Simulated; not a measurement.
```yaml
crystal:
  periodic: [true, true, true]
  atoms:
    - {symbol: C, position_ang: [-1.591517, -0.003443, 0.568602]}
    - {symbol: B, position_ang: [-0.065015, 0.167608, -0.191094]}
    - {symbol: C, position_ang: [1.109446, 0.506437, 0.937214]}
    - {symbol: N, position_ang: [0.228694, -1.204081, -0.993825]}
    - {symbol: O, position_ang: [-0.119627, 1.301913, -1.281047]}
    - {symbol: H, position_ang: [-1.781933, 0.840878, 1.107571]}
    - {symbol: H, position_ang: [-1.548669, -0.736500, 1.119867]}
    - {symbol: H, position_ang: [-2.376769, -0.046780, -0.236746]}
    - {symbol: H, position_ang: [0.811922, 1.340738, 1.563740]}
    - {symbol: H, position_ang: [2.043384, 0.672739, 0.562608]}
    - {symbol: H, position_ang: [1.192796, -0.256999, 1.629842]}
    - {symbol: H, position_ang: [0.161475, -1.945523, -0.311501]}
    - {symbol: H, position_ang: [1.361166, -1.094214, -1.244725]}
    - {symbol: H, position_ang: [-0.437126, -1.246432, -1.615404]}
    - {symbol: H, position_ang: [0.712688, 1.698261, -1.341247]}
basis:
  gaussian: {orbitals: def2-TZVP}
magnetization: {spin_polarized: true, initial_magnetization: 0}
hamiltonian: {xc: {name: B97M-V}}
output: {forces: true}
```

```sh
$ dft run in.yaml --threads 4 --pin off --events-out ev --progress --plain --max-ram 10444MiB
```

Task: How does the program answer? (An estimate is asked.)

Result: Computed: The input was rejected before any iteration.
```
Error: YAML parse error: error: line 2 column 3: crystal: missing field `lattice` (a structure is typed as `lattice` and `atoms`, a molecule's as `atoms` in Å alone, or read from a run's directory, `checkpoint`)
 --> <input>:2:3
1 | crystal:
2 |   periodic: [true, true, true]
3 |   atoms:
4 |     - {symbol: C, position_ang: [-1.591517, -0.003443, 0.568602]}
```
